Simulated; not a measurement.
Born–Oppenheimer molecular dynamics of BCl2H4N (8 atoms, charge 0, multiplicity 1). It starts at the highest image of a converged band, a first-order saddle point between two minima.

Method: RKS revPBE-D4/def2-SVP.

```
ensemble                      : NVE (velocity Verlet)
time step                     : 0.5 fs
steps asked                   : 200
starting velocities drawn for : 300 K
seed                          : 5405
```

Frames 0.5 fs apart, positions in Å.

Velocities at 70 fs (Å/ps):

```
B -1.53 -4.55 16.57
N -11.22 5.46 -6.91
H 58.66 -3.73 17.99
H 19.91 5.25 -11.96
Cl 4.24 -0.03 -2.57
Cl -2.80 -0.25 -0.85
H 26.00 -13.48 57.05
H 16.98 -5.59 -24.57
```

```xyz
8
Properties=species:S:1:pos:R:3 time_fs=70 energy_less_start_eV=-0.633 T=1116
B -0.051 0.379 0.163
N -0.024 0.115 1.629
H 0.006 -0.957 1.878
H 0.763 0.639 2.074
Cl 1.447 -0.001 -0.509
Cl -1.529 -0.426 -0.535
H -0.230 1.487 0.139
H -0.880 0.692 1.909
8
Properties=species:S:1:pos:R:3 time_fs=70.5 energy_less_start_eV=-0.589 T=1060
B -0.052 0.377 0.171
N -0.030 0.117 1.626
H 0.035 -0.956 1.887
H 0.773 0.641 2.068
Cl 1.449 -0.001 -0.510
Cl -1.530 -0.426 -0.536
H -0.217 1.484 0.168
H -0.871 0.687 1.897
8
Properties=species:S:1:pos:R:3 time_fs=71 energy_less_start_eV=-0.562 T=1025
B -0.053 0.375 0.179
N -0.036 0.120 1.623
H 0.062 -0.950 1.896
H 0.782 0.641 2.061
Cl 1.452 -0.001 -0.512
Cl -1.532 -0.426 -0.536
H -0.206 1.489 0.195
H -0.861 0.680 1.887
8
Properties=species:S:1:pos:R:3 time_fs=71.5 energy_less_start_eV=-0.550 T=1008
B -0.055 0.372 0.186
N -0.041 0.122 1.621
H 0.088 -0.939 1.904
H 0.789 0.639 2.053
Cl 1.455 -0.001 -0.513
Cl -1.533 -0.427 -0.536
H -0.197 1.500 0.221
H -0.853 0.670 1.879
8
Properties=species:S:1:pos:R:3 time_fs=72 energy_less_start_eV=-0.546 T=1004
B -0.057 0.370 0.193
N -0.046 0.124 1.620
H 0.112 -0.922 1.912
H 0.794 0.636 2.043
Cl 1.458 -0.002 -0.515
Cl -1.535 -0.427 -0.537
H -0.188 1.518 0.246
H -0.846 0.658 1.874
8
Properties=species:S:1:pos:R:3 time_fs=72.5 energy_less_start_eV=-0.550 T=1008
B -0.059 0.368 0.200
N -0.050 0.125 1.620
H 0.133 -0.901 1.920
H 0.796 0.631 2.033
Cl 1.461 -0.002 -0.517
Cl -1.536 -0.427 -0.537
H -0.181 1.542 0.270
H -0.844 0.647 1.872
8
Properties=species:S:1:pos:R:3 time_fs=73 energy_less_start_eV=-0.559 T=1020
B -0.062 0.366 0.205
N -0.054 0.126 1.620
H 0.151 -0.878 1.927
H 0.796 0.626 2.021
Cl 1.464 -0.003 -0.519
Cl -1.538 -0.427 -0.538
H -0.175 1.568 0.292
H -0.847 0.636 1.875
8
Properties=species:S:1:pos:R:3 time_fs=73.5 energy_less_start_eV=-0.574 T=1038
B -0.065 0.365 0.210
N -0.057 0.127 1.621
H 0.166 -0.852 1.935
H 0.793 0.620 2.008
Cl 1.468 -0.003 -0.521
Cl -1.540 -0.428 -0.538
H -0.170 1.597 0.313
H -0.856 0.626 1.881
8
Properties=species:S:1:pos:R:3 time_fs=74 energy_less_start_eV=-0.583 T=1050
B -0.068 0.364 0.214
N -0.059 0.127 1.623
H 0.178 -0.825 1.942
H 0.789 0.613 1.994
Cl 1.471 -0.004 -0.523
Cl -1.541 -0.428 -0.539
H -0.166 1.626 0.331
H -0.870 0.618 1.893
8
Properties=species:S:1:pos:R:3 time_fs=74.5 energy_less_start_eV=-0.578 T=1043
B -0.072 0.364 0.218
N -0.061 0.126 1.625
H 0.188 -0.801 1.950
H 0.783 0.608 1.980
Cl 1.475 -0.004 -0.525
Cl -1.543 -0.429 -0.539
H -0.162 1.654 0.348
H -0.889 0.610 1.908
8
Properties=species:S:1:pos:R:3 time_fs=75 energy_less_start_eV=-0.554 T=1012
B -0.076 0.365 0.220
N -0.062 0.126 1.628
H 0.195 -0.779 1.959
H 0.776 0.604 1.967
Cl 1.479 -0.005 -0.527
Cl -1.545 -0.429 -0.540
H -0.160 1.681 0.362
H -0.911 0.602 1.927
8
Properties=species:S:1:pos:R:3 time_fs=75.5 energy_less_start_eV=-0.520 T=970
B -0.080 0.366 0.222
N -0.063 0.126 1.632
H 0.200 -0.763 1.970
H 0.769 0.603 1.954
Cl 1.483 -0.006 -0.529
Cl -1.547 -0.429 -0.541
H -0.158 1.706 0.373
H -0.933 0.593 1.948
```

Of the whole run (100 fs, mean temperature of the second half 1322 K): The conserved energy stayed within 0.44 meV per atom of its start (net change -0.18 meV per atom), so the integration is sound. The kinetic energy rose, since the run started high on the potential surface and went downhill. It ends in pieces (BCl2H + H3N), so much of that is their flight and rotation, not heat. A run of 0.1 ps of so small a system gives no equilibrium averages. The orbitals stay closed-shell, which can raise the energy where a bond breaks towards radicals; this wasn't checked here.

Run time: 3.5 min on 2 threads of Arm Neoverse V2 (shared host), peak memory 0.11 GiB.
